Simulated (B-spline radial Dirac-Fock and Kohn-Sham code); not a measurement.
# Magnetic form factor of the 4f shell of Np⁴⁵⁺

System: neptunium as Np⁴⁵⁺, 1s2 2s2 2p6 3s2 3p6 3d10 4s2 4p6 4d10 4f2.

Input of the calculation (task.json; shells as n, l, electrons):

```json
{"items": [{
  "Z": 93,
  "q": 45,
  "cfg": [[1, 0, 2], [2, 0, 2], [2, 1, 6], [3, 0, 2], [3, 1, 6], [3, 2, 10], [4, 0, 2], [4, 1, 6], [4, 2, 10], [4, 3, 2]],
  "A": 237,
  "rrms": 5.7436,
  "do": ["scatter"],
  "s": [0.0, 0.05, 0.1, 0.15, 0.2, 0.25, 0.3, 0.35, 0.4, 0.45, 0.5, 0.6, 0.7, 0.8, 0.9, 1.0, 1.1, 1.2, 1.4, 1.6, 1.8, 2.0, 2.5, 3.0, 3.5, 4.0, 5.0, 6.0],
  "pz": [0, 0.1, 0.14, 0.2, 0.29, 0.41, 0.58, 0.82, 1.2, 1.6, 2.3, 3.3, 4.7, 6.7, 9.5, 13.0, 19.0, 27.0, 38.0, 54.0, 77.0],
  "hv_scatter": [2000, 5000, 10000, 17479.3, 20000, 100000, 200000, 500000]
}]}
```

Launch: `python xray_run.py task.json out`

Level of theory: configuration-average Dirac-Fock orbitals; a radial atomic solver. ⟨j_K⟩ is the integral of the 4f radial density with the spherical Bessel function j_K(4πsr), s = sin θ/λ.

Hund's rules give S = 1, L = 5, J = 4 for 4f2, so g = 0.800, and the dipole approximation is F = ⟨j0⟩ + C₂⟨j2⟩ with C₂ = (2 − g)/g = 1.500.

```csv
s (Å⁻¹),⟨j0⟩,⟨j2⟩,⟨j4⟩,⟨j6⟩,F (dipole)
0,1.0000,0.0000,0.0000,0.0000,1.0000
0.05,0.9982,0.0007,0.0000,0.0000,0.9993
0.1,0.9927,0.0029,0.0000,0.0000,0.9971
0.15,0.9837,0.0065,0.0000,0.0000,0.9935
0.2,0.9713,0.0114,0.0001,0.0000,0.9884
0.25,0.9555,0.0177,0.0001,0.0000,0.9819
0.3,0.9365,0.0251,0.0002,0.0000,0.9741
0.35,0.9145,0.0336,0.0005,0.0000,0.9649
0.4,0.8897,0.0431,0.0008,0.0000,0.9543
0.45,0.8624,0.0534,0.0012,0.0000,0.9425
0.5,0.8328,0.0644,0.0018,0.0000,0.9294
0.6,0.7678,0.0880,0.0035,0.0001,0.8998
0.7,0.6970,0.1126,0.0061,0.0002,0.8658
0.8,0.6228,0.1369,0.0098,0.0004,0.8281
0.9,0.5473,0.1600,0.0146,0.0008,0.7872
1,0.4726,0.1808,0.0205,0.0014,0.7438
1.1,0.4005,0.1986,0.0275,0.0023,0.6984
1.2,0.3325,0.2129,0.0354,0.0036,0.6518
1.4,0.2126,0.2299,0.0531,0.0073,0.5574
1.6,0.1178,0.2318,0.0717,0.0128,0.4654
```

Radial moments of the shell: ⟨r²⟩ = 0.09879, ⟨r⁴⟩ = 0.01539, ⟨r⁶⟩ = 0.003482 in powers of bohr.
